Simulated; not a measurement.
A set of 12 reactions (silylene extrusion), with CCSD(T)/CBS values in kJ/mol:

```csv
reaction,ΔE
`C#C[SiH](O)[AlH][CH3]` → `C#[C][AlH][CH3]` + `O[SiH]`,151.5
`C[SiH](F)B[SiH3]` → `CB[SiH3]` + `F[SiH]`,188.7
`C#CO[SiH2]Br` → `C#CO` + `[SiH]Br`,284.9
`O[SiH](O)S` → H₂O + `O[Si]S`,249.8
`O[SiH](F)[O][GeH3]` → `[OH][GeH3]` + `O[Si]F`,280.3
`CN[SiH](O)Br` → CH₃NH₂ + `O[Si]Br`,203.9
`[SiH3]B[SiH2]Cl` → `[SiH3]BCl` + `[SiH2]`,221.0
`C[SiH2]C1N=CO1` → `C1=NCO1` + `C[SiH]`,230.6
`BC[SiH2]N=C=C` → `BCN=C=C` + `[SiH2]`,383.8
`OC([SiH3])[AsH2]` → `OC[AsH2]` + `[SiH2]`,229.8
`C[SiH2]N[SiH2]Cl` → `CN[SiH2]Cl` + `[SiH2]`,375.7
`O[SiH](O)S` → `O[Si]O` + H₂S,196.3
```

Isolated molecules relaxed with PBE0-D4/def2-TZVP; ΔE leaves out vibrations. CCSD(T)/CBS adds triple-zeta CCSD(T) − MP2 to the extrapolated MP2 energy (def2 sets, frozen cores). This one scheme is used for every species. Functionals use def2-TZVPP. B3LYP here is the variant with VWN-RPA as its local correlation; programs differ in this. For As, Br, Ge outer-core shells are correlated without core-valence functions, which leaves a few kJ/mol of doubt a bond. Scalar relativity is left out up to krypton. One conformer a species, not always the lowest.

Give the mean, mean absolute and largest difference (level minus CCSD(T)/CBS, kJ/mol) for: PBE-D4, r2SCAN-D4, PBE0-D4, B3LYP-D4, ωB97M-V, B2PLYP, r2SCAN, B3LYP, MP2/def2-TZVPP, SCS-MP2/def2-TZVPP, MP2/def2-QZVPP, HF/CBS(def2), MP2/CBS(def2), CCSD/CBS(def2). (Best estimate.)

Computed: 
```csv
level,mean,mean absolute,largest
PBE-D4,-7.8,10.8,-28.3
r2SCAN-D4,15.4,15.4,21.5
PBE0-D4,6.2,7.8,19.8
B3LYP-D4,-8.7,8.7,-14.9
ωB97M-V,-8.6,8.6,-14.6
B2PLYP,-9.3,9.3,-15.0
r2SCAN,12.9,12.9,19.2
B3LYP,-23.4,23.4,-33.2
MP2/def2-TZVPP,11.6,11.6,20.2
SCS-MP2/def2-TZVPP,0.7,3.4,7.4
MP2/def2-QZVPP,15.6,15.6,25.8
HF/CBS(def2),-9.9,15.1,-28.3
MP2/CBS(def2),18.1,18.1,29.1
CCSD/CBS(def2),-2.0,2.8,-6.0
```

The largest T1 diagnostic in the set is 0.016, for `O[SiH]` (customary mark 0.02).

CCSD(T)/CBS is a level of theory with its own doubt, and the functionals carry their triple-zeta basis error, so these figures describe this set and don't rank the functionals.

Wall-clock times of runs on species here (3 to 14 atoms): PBE-D4/def2-TZVPP single point (32 runs), 0.2 to 8.5 s each on 2 to 4 threads; B3LYP-D4/def2-TZVPP single point (32 runs), 0.25 to 11 s each on 2 to 4 threads; PBE0-D4/def2-TZVP relaxation (32 runs), 0.6 s to 3.3 min each on 2 to 4 threads, plus one NVIDIA H100 GPU for one of the runs; PBE0-D4/def2-TZVP vibrational analysis (28 runs), 0.8 s to 9.8 min each on 2 to 4 threads. They ran on various AMD EPYC, Arm Neoverse and Intel Xeon processors (where recorded). Some hosts and some GPUs were shared, and the program was a development build.
